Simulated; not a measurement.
Reactions of CH6BClSn, SMILES `B[CH2][SnH2][Cl]`.

Program: an electronic-structure code. Geometries: PBE0-D4/def2-TZVP. ΔE: electronic, gas phase. CBS: MP2 limit from def2 TZ/QZ plus the TZ coupled-cluster correction, frozen cores. This one scheme is used for every species. def2 core potentials past Kr. For Br, Sb, Se, Sn, Te outer-core shells are correlated without core-valence functions, which leaves a few kJ/mol of doubt a bond. Scalar relativity is left out up to krypton. Each species was taken in one conformer, which may not be the lowest. Close contacts that the SMILES don't draw, and that count in the energies: Br···B 2.32 Å in `BCBr`.

(1) Order these by ΔE at CCSD(T)/CBS, lowest first. (Best estimate.)
A. `B[CH2][SnH2][Cl]` + `[SbH2][TeH]` → `[BH2][SbH][TeH]` + `[CH3][SnH2][Cl]`
B. `B[CH2][SnH2][Cl]` + `N=C[SeH]` → `BC/N=C/[SeH]` + `[Cl][SnH3]`
C. `B[CH2][SnH2][Cl]` + `[AlH2][SH]` → `B[S][AlH2]` + `[CH3][SnH2][Cl]`
D. `B[CH2][SnH2][Cl]` + `C[SiH2][SiH2]S` → `BS[SiH2][SiH2]C` + `[CH3][SnH2][Cl]`
E. `B[CH2][SnH2][Cl]` + `O[SiH2]CBr` → `B[SiH2]CBr` + `O[CH2][SnH2][Cl]`
F. `B[CH2][SnH2][Cl]` + HBr → `BCBr` + `[Cl][SnH3]`
G. `B[CH2][SnH2][Cl]` + H₂O → `[OH][SnH2][Cl]` + `BC`
H. `B[CH2][SnH2][Cl]` + `C#CB(C)F` → `C#[C][SnH2][Cl]` + `BCB(C)F`

Largest T1 diagnostic: 0.014, for `BS[SiH2][SiH2]C`.

Results:

(1) D (-15.5 kcal/mol), C (-12.4 kcal/mol), G (-0.5 kcal/mol), A (+2.9 kcal/mol), H (+6.9 kcal/mol), F (+15.4 kcal/mol), B (+20.3 kcal/mol), E (+64.3 kcal/mol).

Wall times of runs on species here (2 to 14 atoms): PBE0-D4/def2-TZVP relaxation (22 runs), 0.8 to 76 s each; PBE0-D4/def2-TZVP vibrational analysis (15 runs), 0.8 s to 2.6 min each. They ran on 2 to 4 threads of various AMD EPYC, Arm Neoverse and Intel Xeon processors (where recorded). Some hosts were shared with other jobs. The program was a development build.
